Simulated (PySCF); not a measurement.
Two species compared at the same levels of theory.

First species: CH3Cl3Ge.
Numbering: `[Cl:1][C:2]([Cl:3])([Cl:4])[GeH3:5]` (hydrogens: H6, H7, H8 on Ge5)

Second species: C4H7F3S.
SMILES with atom numbers: `[CH3:1][CH2:2][S:3][CH2:4][C:5]([F:6])([F:7])[F:8]` (hydrogens: H9, H10, H11 on C1; H12, H13 on C2; H14, H15 on C4)

Levels: CAM-B3LYP/def2-SVPD for dipole moment, HOMO energy, LUMO energy, HOMO–LUMO gap, static isotropic polarisability and electronic spatial extent ⟨r²⟩ about the centre of nuclear charge; TDDFT CAM-B3LYP/def2-SVPD for lowest singlet excitation; PBE0-D3(BJ)/def2-SVP for rotational constant A and rotational constant C. Geometries: PBE0-D3(BJ)/def2-SVP. Each species is one conformer at its optimised geometry, gas phase, non-relativistic unless stated; the electronic structure was computed with PySCF and density fitting.

Dipoles, sizes and rotational constants follow the conformer. The torsions of the flexible species, by atom-mapped SMILES:
- `[CH3:1][CH2:2][S:3][CH2:4][C:5]([F:6])([F:7])[F:8]`: C1–C2–S3–C4 56°, C2–S3–C4–C5 69°, S3–C4–C5–F6 55°

(1) Which of the two has the higher dipole moment, and by how much?

(2) Which has the higher ⟨r²⟩?

(3) Which has the higher HOMO energy?

(4) Which of the two has the higher static isotropic polarisability, and by how much?

(5) Which has the higher rotational constant C?

(6) Which of the two has the higher rotational constant A, and by how much?

(7) Which has the higher HOMO–LUMO gap?

(8) Which has the higher S1 energy?

## Answers

(1) The second: 2.12 D against 1.75 D, a difference of 0.37 D.

(2) The second: 1221 bohr² against 1193 bohr², a difference of 28 bohr².

(3) The second: -8.26 eV against -9.82 eV, a difference of 1.56 eV.

(4) The first: 85.1 au against 72.4 au, a difference of 12.7 au.

(5) The first: 1.112 GHz against 0.981 GHz, a difference of 0.131 GHz.

(6) The second: 2.737 GHz against 1.669 GHz, a difference of 1.068 GHz.

(7) The first: 9.83 eV against 9.37 eV, a difference of 0.46 eV.

(8) The first: 6.18 eV against 5.78 eV, a difference of 0.40 eV.

On the first: The principal polarisabilities are 84.9, 85.2 and 85.2 au; their mean is the isotropic value. A dipole of 1.75 D is allowed in C3v, and pure rotational transitions are dipole-allowed. The calculation is non-relativistic and has no spin–orbit coupling, an omission that weighs most on germanium.

On the second: The principal polarisabilities are 64.3, 70.7 and 82.2 au; their mean is the isotropic value. No computed singlet falls in the visible range (750 to 380 nm, 1.65 to 3.26 eV); S1 lies 2.52 eV above its blue end.

Wall times with 8 to 15 atoms in the input: PBE0-D3(BJ)/def2-SVP geometry optimisation (2 runs), 25 to 96 s each; TDDFT CAM-B3LYP/def2-SVPD (2 runs), 53 to 95 s each. They ran on one thread of Intel Xeon at 2.8 GHz (where recorded). This isn't a like-for-like benchmark. Some hosts were shared, so the times are rough.
